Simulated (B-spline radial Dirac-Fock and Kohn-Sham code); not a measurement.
Form factor and incoherent scattering function of Er²⁵⁺

System: Er²⁵⁺, configuration 1s2 2s2 2p6 3s2 3p6 3d10 4s2 4p6 4d7.

Level of theory: Dirac-Fock densities; an atomic code on a B-spline grid. f₀ is the Fourier transform of the spherical electron density, S the Waller-Hartree incoherent function, and s = sin θ/λ. The electron scattering factor follows from the Mott-Bethe formula f_e = 0.023934 Å⁻¹·(Z − f₀)/s².

| s (Å⁻¹) | f₀ | S | f_e (Å) |
| --- | --- | --- | --- |
| 0 | 43.000 | 0.000 | – |
| 0.09 | 42.690 | 0.264 | 74.786 |
| 0.11 | 42.539 | 0.392 | 50.363 |
| 0.14 | 42.257 | 0.629 | 31.435 |
| 0.17 | 41.912 | 0.917 | 21.605 |
| 0.21 | 41.359 | 1.374 | 14.459 |
| 0.25 | 40.706 | 1.905 | 10.452 |
| 0.31 | 39.560 | 2.819 | 7.083 |
| 0.38 | 38.012 | 4.016 | 4.970 |
| 0.46 | 36.036 | 5.491 | 3.615 |
| 0.57 | 33.120 | 7.578 | 2.569 |
| 0.69 | 29.909 | 9.805 | 1.915 |
| 0.85 | 25.947 | 12.577 | 1.393 |
| 1.04 | 22.078 | 15.551 | 1.016 |
| 1.27 | 18.686 | 18.717 | 0.732 |
| 1.56 | 15.835 | 22.024 | 0.513 |
| 1.9 | 13.376 | 25.022 | 0.362 |
| 2.33 | 10.667 | 27.912 | 0.253 |
| 2.85 | 8.011 | 30.631 | 0.177 |
| 3.49 | 6.016 | 33.194 | 0.122 |
| 4.27 | 4.864 | 35.503 | 0.083 |
| 5.22 | 4.036 | 37.509 | 0.056 |
| 6.39 | 3.125 | 39.158 | 0.038 |

f₀ starts at the number of electrons, 43, and has fallen to half at s ≈ 1.08 Å⁻¹. The sum of ⟨r²⟩ over the electrons is 5.222 bohr². For an ion f_e diverges as s goes to zero, because of the net charge.

Values without a named source are computed, but for edge energies of neutral atoms, which are taken from tables.
